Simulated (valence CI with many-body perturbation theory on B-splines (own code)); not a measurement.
Results of a calculation; reference values are marked as such.
**From CI to CI+MBPT in Ds29+**

Method: valence CI with perturbative core correlation (CI+MBPT): three valence electrons over a frozen Dirac-Fock core [Xe] 4f14 5d10, a basis of 8 s, 8 p, 9 d, 9 f, 6 g, 3 h, 2 i functions for each j, with the one-electron correlation potential Σ1 (screened to all orders), the two-electron term Σ2, the three-electron term Σ3, Breit, model QED; selected single and double excitations, second order for the rest, scaled by the run's own slope (own B-spline code, finite nucleus).

The last digits are not significant, and no measured levels were compared; by estimate large intervals hold to a few tenths of a per cent, small ones and those within an open d or f shell to about a per cent. Core correlation moves these levels by up to 11000 cm⁻¹, and in measured spectra 5 to 20 % of such shifts remained as error; rates that hang on mixing are uncertain with them. The start configuration was taken from a lighter ion of the sequence.

Each rung adds one term. CI alone is the Dirac-Coulomb CI over the frozen core; QED comes last and gives the full result, which names the levels. Energies are above (5f5/2^3) J=9/2 on the same rung, in cm⁻¹.

Levels are named by their leading jj configuration (3d3/2^4 stands for four electrons in 3d with j = 3/2), which in mixed levels can hold well under half, so a name can repeat and another be missing. Letters in brackets count levels of one name in rising energy.

| Level | CI alone | + Σ1 | + Σ2 | + Σ3 | + Breit | Full |
| --- | --- | --- | --- | --- | --- | --- |
| (5f5/2^3) J=3/2 | 25797 | 25856 | 24730 | 24962 | 25276 | 25281 |
| (5f5/2^3) J=5/2 | 42596 | 42701 | 41146 | 41271 | 41584 | 41650 |
| (5f5/2^2 5f7/2) J=11/2 [a] | 53095 | 54333 | 55077 | 55137 | 53589 | 53819 |
| (5f5/2^2 5f7/2) J=9/2 [a] | 67760 | 68987 | 69545 | 69416 | 68010 | 68233 |
| (5f5/2^2 6s) J=7/2 | 56043 | 53284 | 61764 | 62051 | 67628 | 73735 |
| (5f5/2^2 5f7/2) J=5/2 [a] | 76694 | 77973 | 77648 | 77702 | 76492 | 76723 |
| (5f5/2^2 5f7/2) J=13/2 | 77536 | 78925 | 78479 | 78502 | 76578 | 76828 |
| (5f5/2^2 5f7/2) J=3/2 [a] | 76284 | 77576 | 77633 | 78110 | 76964 | 77197 |
| (5f5/2^2 5f7/2) J=7/2 [a] | 78866 | 80151 | 80320 | 80186 | 78827 | 79058 |
| (5f5/2^2 6s) J=9/2 | 64270 | 61538 | 71144 | 71369 | 76828 | 82921 |
| (5f5/2^2 5f7/2) J=7/2 [b] | 89886 | 91236 | 90246 | 90345 | 89090 | 89344 |
| (5f5/2^2 6s) J=3/2 | 72291 | 69612 | 77635 | 77907 | 83620 | 89736 |
| (5f5/2^2 5f7/2) J=15/2 | 92530 | 93930 | 91895 | 91935 | 89832 | 90080 |
| (5f5/2^2 6s) J=5/2 | 78651 | 75976 | 84617 | 84865 | 90528 | 96631 |
| (5f5/2^2 5f7/2) J=5/2 [b] | 98740 | 100007 | 98324 | 98571 | 97533 | 97772 |
| (5f5/2^2 5f7/2) J=1/2 | 98530 | 99863 | 98364 | 98907 | 97743 | 97975 |
| (5f5/2^2 5f7/2) J=3/2 [b] | 99067 | 100379 | 98743 | 99079 | 97952 | 98183 |
| (5f5/2^2 5f7/2) J=11/2 [b] | 101785 | 103153 | 100894 | 101211 | 99566 | 99807 |
| (5f5/2^2 5f7/2) J=9/2 [b] | 109325 | 110886 | 108696 | 108774 | 107087 | 107356 |
| (5f5/2 5f7/2^2) J=13/2 [a] | 119692 | 122072 | 122699 | 122696 | 119700 | 120142 |
| (5f5/2 5f7/2^2) J=9/2 [a] | 132051 | 134526 | 135394 | 135215 | 132368 | 132822 |
| (5f5/2^2 6s) J=1/2 | 118753 | 116223 | 123105 | 123392 | 129198 | 135329 |
| (5f5/2 5f7/2^2) J=7/2 [a] | 134579 | 137023 | 137729 | 137668 | 135092 | 135549 |
| (5f5/2 5f7/2 6s) J=11/2 [a] | 117169 | 115690 | 125553 | 125815 | 129734 | 136080 |
| (5f5/2 5f7/2^2) J=15/2 | 137550 | 140083 | 139330 | 139425 | 136026 | 136491 |
| (5f5/2 5f7/2^2) J=11/2 [a] | 137531 | 140004 | 140611 | 140368 | 137395 | 137848 |
| (5f5/2 5f7/2 6s) J=9/2 [a] | 120337 | 118812 | 128382 | 128630 | 132694 | 139026 |
| (5f5/2 5f7/2^2) J=3/2 [a] | 138423 | 140938 | 141880 | 142334 | 139755 | 140213 |
| (5f5/2 5f7/2 6s) J=7/2 [a] | 122848 | 121363 | 130666 | 130952 | 135115 | 141462 |
| (5f5/2^2 5f7/2) J=7/2 [c] | 145295 | 147109 | 144781 | 144826 | 143112 | 143534 |
| (5f5/2 5f7/2^2) J=5/2 [a] | 147289 | 149831 | 150715 | 150919 | 148129 | 148601 |

Q: How does the ionisation energy move along the ladder, and which term matters most?

A: CI alone 776.76, + Σ1 779.79, + Σ2 782.29, + Σ3 782.27, + Breit 782.13, + QED 782.23 eV. The largest step is Σ1, 3.04 eV.

The calculation behind this took 3.1 min on one thread of Intel Xeon at 2.3 GHz. The host was shared, so the time is rough.
